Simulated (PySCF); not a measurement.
CH6N, charge +1, singlet, at a GFN2-xTB geometry. Base run: BLYP/6-31G (PySCF).

Geometry (Å):
```xyz
8

C     -0.7707     0.1121    -0.0250
N      0.6976    -0.1014     0.0227
H     -1.2222    -0.5584    -0.7530
H     -0.9899     1.1388    -0.3096
H     -1.2085    -0.0831     0.9514
H      0.9122    -1.0712     0.2913
H      1.1314     0.5299     0.7097
H      1.1184     0.0816    -0.8983
```
Charge +1, spin multiplicity 1.
All else is at PySCF's defaults.
Base energy -96.13746 Eh.

Variants of this job, named by their change:

| change | ΔE vs base (eV) | <S^2> | SCF cycles | outcome |
|---|---|---|---|---|
| base | 0.00 | 0.000 | 7 | converged |
| charge = 1; multiplicity = 5 | 23.00 | 6.002 | 11 | converged |
| charge = 1; multiplicity = 3 | - | - | 50 | not converged |
| charge = 2; multiplicity = 2; reference = restricted open-shell | - | - | 50 | not converged |
| reference = unrestricted | 0.00 | 0.000 | 8 | converged |
| charge = 0; multiplicity = 2 | -2.80 | 0.751 | 9 | converged |
| charge = 2; multiplicity = 4 | 31.92 | 3.752 | 10 | converged |
| charge = 2; multiplicity = 2 | 20.06 | 0.752 | 19 | converged |
| charge = 0; multiplicity = 2; reference = restricted open-shell | -2.79 | 0.750 | 9 | converged |
| charge = 3; multiplicity = 1 | - | - | 50 | not converged |

Open shells are given as the SCF converged; they aren't shown to be the lowest states, and a large step between rows can be another state.

All states are at the same geometry, so the differences are vertical. Another spin state of an ion may lie lower. Anions depend strongly on diffuse functions, and one that lies above the neutral species isn't bound at this level. A row whose <S^2> is well above S(S+1) is a mixture of spin states.
